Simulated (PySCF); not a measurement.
Ga(Cl)3(OH2) (Cl3GaH2O), SMILES O.[Cl][Ga]([Cl])[Cl] (of its parts, which are bonded in the computed structure), neutral, multiplicity 1.

The structure is a stationary point at B3LYP-D3(BJ)/def2-SVP. The structure was generated by enumeration; whether it is a known compound was not checked.

Computed with PySCF with PBE/def2-TZVP.

Gas-phase values at a fixed geometry.

Computed frontier levels, gap, dipole moment and polarisability:
```yaml
highest_occupied_level: -7.46 eV
lowest_empty_level: -2.17 eV
orbital_gap: 5.29 eV
dipole_moment: 4.33 D
quadrupole, principal values (traceless, Buckingham form, about the centre of nuclear charge): -9.18, -6.19, 15.37 D·Å
mean_static_polarisability: 70.9 bohr³ (10.51 Å³)
polarisability_principal_values: 59.1, 76.8, 76.8 bohr³
```
